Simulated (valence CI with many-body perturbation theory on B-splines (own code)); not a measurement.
**Sensitivity of CI+MBPT for At⁷⁹⁺**

Computed by valence CI with perturbative core correlation (CI+MBPT): four valence electrons over a frozen Dirac-Fock core [He], a basis of 6 s, 6 p, 5 d, 3 f, 1 g functions for each j, with the one-electron correlation potential Σ1, the two-electron term Σ2, the three-electron term Σ3, Breit, model QED; selected CI, second order for the rest, scaled by the run's own slope (own B-spline code, finite nucleus).

The last digits are not significant, and no measured levels were compared; by estimate large intervals hold to a few tenths of a per cent, small ones and those within an open d or f shell to about a per cent.

The reference run has the lowest level (2s^2 2p1/2^2) J=0 and an ionisation energy of 25580.1 eV. Its largest variational space holds 7317 state functions.

Levels are named by their leading jj configuration (3d3/2^4 stands for four electrons in 3d with j = 3/2), which in mixed levels can hold well under half, so a name can repeat and another be missing. Letters in brackets count levels of one name in rising energy.

Changed runs:
A. cutoff of virtual states (hartree) 14450 → 22980
B. selection threshold (hartree) 2e-08 → 1e-05
C. core polarisation of operators on → off
D. scale of Σ1 1 → 2 (bad on purpose)

Excitation energies of the reference run in eV, and shifts in cm⁻¹:

| Level | Reference | A | B | C | D |
| --- | --- | --- | --- | --- | --- |
| (2s^2 2p1/2 2p3/2) J=1 | 2713.2 | +136 | -5.4 | 0 | +2734 |
| (2s^2 2p1/2 2p3/2) J=2 | 2730.9 | +137 | -5.3 | 0 | +2734 |
| (2s 2p1/2^2 2p3/2) J=2 | 3096.7 | +304 | -6.0 | 0 | -885 |
| (2s 2p1/2^2 2p3/2) J=1 | 3203.1 | +310 | -6.8 | 0 | -883 |
| (2s^2 2p3/2^2) J=2 | 5480.7 | +278 | -3.7 | 0 | +5438 |
| (2s^2 2p3/2^2) J=0 | 5558.1 | +280 | -1.9 | 0 | +5448 |
| (2s 2p1/2 2p3/2^2) J=2 [a] | 5777.0 | +431 | -4.4 | 0 | +1848 |
| (2s 2p1/2 2p3/2^2) J=3 | 5823.6 | +437 | -16 | 0 | +1843 |
| (2s 2p1/2 2p3/2^2) J=0 | 5906.3 | +434 | -4.1 | 0 | +1862 |
| (2s 2p1/2 2p3/2^2) J=1 [a] | 5933.5 | +442 | -6.0 | 0 | +1848 |
| (2s 2p1/2 2p3/2^2) J=2 [b] | 5940.5 | +441 | -8.0 | 0 | +1848 |
| (2s 2p1/2 2p3/2^2) J=1 [b] | 5946.4 | +441 | -6.6 | 0 | +1854 |
| Ionisation energy (eV) | 25580.1 | +0.024 | 0 | 0 | +0.7 |

No effect on these energies: C.

Run times: 5 timed runs behind this took 3.8 to 5.1 s of wall time each (median 4.8 s), on one thread of Arm Neoverse V2. The hosts were shared with other jobs.
